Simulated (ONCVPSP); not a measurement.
**Fr (Z = 87): one change to an ONCV potential, before and after**

```
Element                 : Fr
Generator               : ONCVPSP 4.0.1
Type                    : optimised norm-conserving Vanderbilt (ONCV)
Functional              : PBE
Relativity              : scalar-relativistic
Frozen core             : [Xe] 4f14 5d10
Valence charge          : 9
Reference configuration : 6s2 6p6 6d1
Partial waves           : 6s: rc 2.95 bohr, ncon 4, nbas 8, qcut 4.4 1/bohr, 2 projectors, debl 3.9 Ha; 6p: rc 3.55 bohr, ncon 4, nbas 7, qcut 3 1/bohr, 3 projectors, debl 2 Ha; 6d: rc 4.00 bohr, ncon 3, nbas 6, qcut 2.4 1/bohr, 1 projector
Local potential         : polynomial inside 1.95 bohr (lpopt 5, dvloc0 2 Ha)
Core correction         : Teter function, fcfact 4, rcfact 1.6
```

Change: s: qcut 4.

Cutoffs: the cutoffs (Ha) at which the residual kinetic energy of the hardest occupied pseudo-wave falls to 1 and 0.1 mHa per electron; they do not see the model core or the augmentation charge, which bear on the density cutoff. Errors are all-electron minus pseudo energies relative to the spin-unpolarised reference configuration.

Q: How do hardness, ghosts and transferability respond?

A: The potential gets softer (5.9 Ha and 7.2 Ha → 5.1 Ha and 6.4 Ha); of the 3 tests that both files solve, the error grows in 2 and shrinks in 0 by more than 15 % and 0.3 meV (median size 20.8 → 26.9 meV); neither file shows a bound ghost. The waves are optimised to have the least kinetic energy above qcut, so the cutoff follows it (qcut²/2 in Ha).

| quantity | base | changed |
| --- | --- | --- |
| cutoff, loose | 5.9 Ha | 5.1 Ha |
| cutoff, tight | 7.2 Ha | 6.4 Ha |
| loose cutoff by channel | s 5.9 Ha, p 3.2 Ha, d 2.1 Ha | s 5.1 Ha, p 3.2 Ha, d 2.1 Ha |
| bound ghosts | none | none |
| GHOST(+) flags under 300 eV | s at 104.7 eV, p at 149.8 eV | s at 102.7 eV, p at 149.8 eV |
| tests with a reliable result | 3 of 4 | 3 of 4 |
| error for 6s2 6p6 6d0 7s1, meV [ΔE -1.93 eV] | +31 | +40 |
| error for 6s2 6p6 6d0, meV [ΔE 2.11 eV] | -1.6 | -1.6 |
| error for 6s2 6p6 6d0 7s0.5, meV [ΔE -0.39 eV] | +21 | +27 |
| s: phases at 3.00 bohr within 0.05 rad from the reference energy up to (Ha; the scan ends near 5) | 0.0 | -0.0 |
| p: phases at 3.59 bohr within 0.05 rad from the reference energy up to (Ha; the scan ends near 5) | to the end of the scan | to the end of the scan |
| d: phases at 4.05 bohr within 0.05 rad from the reference energy up to (Ha; the scan ends near 5) | 1.9 | 1.9 |
| rms error of d²Exc/dni dnj with the model core, mHa | 2.27 | 2.30 |

Timing: of two timed runs behind this, the shorter needed 5 s of wall time and the longer 5.1 s, on one thread (processor not recorded).
